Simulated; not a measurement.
Cost and result up the ladder for Si(NMe2)2H2 (C4H14N2Si) (21 atoms). The state is a singlet with charge 0. Geometry: PBE-D4/def2-SVP.

```xyz
21

C    -1.909    0.710    1.340
C     0.287    0.534    2.371
C    -0.224   -0.069   -2.433
C     1.978   -0.221   -1.411
N    -0.654   -0.010    1.413
N     0.574   -0.570   -1.332
Si   -0.157   -1.132    0.159
H    -2.413    0.743    2.335
H    -2.603    0.212    0.632
H    -1.788    1.770    1.003
H     1.201   -0.092    2.418
H     0.607    1.579    2.128
H    -0.153    0.562    3.396
H    -0.244    1.048   -2.490
H    -1.273   -0.418   -2.343
H     0.167   -0.435   -3.413
H     2.542   -0.680   -0.574
H     2.432   -0.591   -2.362
H     2.161    0.883   -1.375
H    -1.421   -1.826   -0.267
H     0.890   -1.996    0.806
```

The program on 4 threads of Arm Neoverse V1 on a shared host. Times are rough, and most runs start from the orbitals of an earlier one. ωB97M-V/def2-TZVP serves as the yardstick here, not as an exact answer. Differences are given only for rows in sets of like size (and for xTB, whose basis is part of the method), since another set adds its own error. Binding counts from free atoms at the same level (C triplet, N quartet, Si triplet, H doublet; other spins of the atoms weren't run), without zero-point energy or a counterpoise term.

LC-ωPBE has ω = 0.4 bohr⁻¹. Correlated methods freeze 11 core orbitals. Another isomer (singlet) lies 1.49 eV lower at PBE0-D4/def2-TZVP; other spin states weren't run for this one.

Correlated methods converge slowly with the basis.

```json
{"level": "HF/STO-3G", "functions": "53", "wall time": "0.3 s"}
{"level": "PBE-D4/def2-SVP", "functions": "172", "wall time": "2.5 s"}
{"level": "LDA (SPW92)/def2-TZVP", "functions": "307", "wall time": "3 s"}
{"level": "PBE0-D4/def2-SVP", "functions": "172", "wall time": "3.5 s"}
{"level": "PBE-D4/def2-TZVP (with forces)", "functions": "307", "wall time": "6 s"}
{"level": "PBE0-D4/def2-TZVP", "functions": "307", "wall time": "7.5 s"}
{"level": "LC-ωPBE/def2-TZVP", "functions": "307", "wall time": "8 s"}
{"level": "r2SCAN-D4/def2-TZVP", "functions": "307", "wall time": "9.5 s"}
{"level": "MP2/def2-TZVP", "functions": "307", "wall time": "10 s"}
{"level": "ωB97M-V/def2-TZVP", "functions": "307", "wall time": "22 s"}
```

Estimate what each level gives for the binding energy per atom (eV).


```json
{"level": "HF/STO-3G", "binding energy per atom (eV)": "3.44", "difference from ωB97M-V/def2-TZVP (eV)": "–"}
{"level": "PBE-D4/def2-SVP", "binding energy per atom (eV)": "3.93", "difference from ωB97M-V/def2-TZVP (eV)": "–"}
{"level": "LDA (SPW92)/def2-TZVP", "binding energy per atom (eV)": "4.36", "difference from ωB97M-V/def2-TZVP (eV)": "0.51"}
{"level": "PBE0-D4/def2-SVP", "binding energy per atom (eV)": "3.87", "difference from ωB97M-V/def2-TZVP (eV)": "–"}
{"level": "PBE-D4/def2-TZVP (with forces)", "binding energy per atom (eV)": "3.90", "difference from ωB97M-V/def2-TZVP (eV)": "0.06"}
{"level": "PBE0-D4/def2-TZVP", "binding energy per atom (eV)": "3.85", "difference from ωB97M-V/def2-TZVP (eV)": "0.00"}
{"level": "LC-ωPBE/def2-TZVP", "binding energy per atom (eV)": "3.82", "difference from ωB97M-V/def2-TZVP (eV)": "-0.03"}
{"level": "r2SCAN-D4/def2-TZVP", "binding energy per atom (eV)": "3.83", "difference from ωB97M-V/def2-TZVP (eV)": "-0.02"}
{"level": "MP2/def2-TZVP", "binding energy per atom (eV)": "3.72", "difference from ωB97M-V/def2-TZVP (eV)": "-0.13"}
{"level": "ωB97M-V/def2-TZVP", "binding energy per atom (eV)": "3.85", "difference from ωB97M-V/def2-TZVP (eV)": "0.00"}
```
